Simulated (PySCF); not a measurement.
# Spinor energies of Md⁷³⁺ (mendelevium, charge +73)

Start: [Ar] 3d10. Calculated with PySCF 2.14 in an even-tempered Gaussian basis (15 s from 28 bohr⁻², ratio 2.8; 13 p from 36 bohr⁻², ratio 2.8; 8 d from 36 bohr⁻², ratio 2.8; 3 f from 130 bohr⁻², ratio 3): generalised Hartree-Fock with the X2C-1e Hamiltonian and a Gaussian nucleus; one run each with spin-orbit coupling (SO) switched off, then screened by Boettger's factors.

```csv
spinor shell,electrons,"ε, spin-free (eV)","ε, screened SO (eV)",weight of nominal j (screened SO),"rms radius, screened SO (bohr)"
1s1/2,2,-151741.7,-151605.4,1.000,0.0131
2s1/2,2,-33680.6,-33639.9,1.000,0.0533
2p1/2,2,-28058.4,-32723.2,1.000,0.0442
2p3/2,4,-28058.4,-26538.2,1.000,0.0549
3s1/2,2,-12285.5,-12274.4,1.000,0.134
3p1/2,2,-10711.9,-11871.7,1.000,0.127
3p3/2,4,-10711.9,-10320.3,1.000,0.147
3d3/2,4,-9563.9,-9743.8,1.000,0.125
3d5/2,6,-9563.9,-9443.2,1.000,0.130
```

| quantity | spin-free | screened SO |
| --- | --- | --- |
| E (hartree) | -30402.54931 | -30560.15185 |
| M_J | 0 | 0 |
| ⟨J²⟩ | 0.000 | 0.000 |
| ⟨L²⟩ | 0.000 | 0.271 |
| ⟨S²⟩ | 0.000 | 0.271 |

Breit and QED terms are absent; they matter most for the inner s and p1/2 levels.

Densities and radii are taken from the X2C orbitals without a picture-change correction, which distorts them close to the nucleus.

Without spin-orbit coupling the j labels of p, d and f shells carry no meaning; the spin-free column gives the mean over the occupied spinors of each nl shell.
